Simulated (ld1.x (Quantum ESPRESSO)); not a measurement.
# Pseudopotential generation for Ni (Z = 28): PAW, PBE, scalar-relativistic.

* Element: Ni (Z = 28)
* Generator: ld1.x (Quantum ESPRESSO) 7.5
* Type: PAW
* Functional: PBE
* Relativity: scalar-relativistic
* Frozen core: [Ne] 3s2
* Valence charge: 16
* Reference configuration: 3p6 3d8 4s2 4p0
* Partial waves: 4s (bound): rcut 1.15, rcutus 1.60 bohr; 4s channel at 0.15 Ry: rcut 1.15, rcutus 1.60 bohr; 3p (bound): rcut 1.15, rcutus 1.60 bohr; 4p (bound, empty): rcut 1.15, rcutus 1.60 bohr; 3d (bound): rcut 1.00, rcutus 1.30 bohr; 3d channel at 3 Ry: rcut 1.00, rcutus 1.30 bohr
* Local potential: all-electron potential smoothed inside 1.30 bohr (lloc = -1)
* Core correction: Bessel-smoothed model core inside 1.05 bohr
* Augmentation charge: PSQ, inside the norm-conserving radii

All-electron outer shells of the reference configuration (PBE, scalar-relativistic, ld1.x):

```csv
shell,level (eV),outermost node (bohr),outermost maximum (bohr)
2p,-844.68,–,0.16
3s,-111.06,0.30,0.64
3p,-71.39,0.27,0.65
3d,-8.87,–,0.63
4s,-5.64,0.92,2.24
4p,-1.22,1.00,3.17
```

Problem. Does this generation succeed?

Solution. No. ld1.x (Quantum ESPRESSO) 7.5 stopped with "run_pseudo: Errors in PS-KS equation": the pseudo-atom solver did not find the valence states with the expected number of nodes, which is the usual sign of a ghost state. Before that it printed "Warning: n=1, l=0 expected 0 nodes, found 1".

Cost: the calculation behind this lasted 0.86 s of wall time on one thread (processor not recorded).
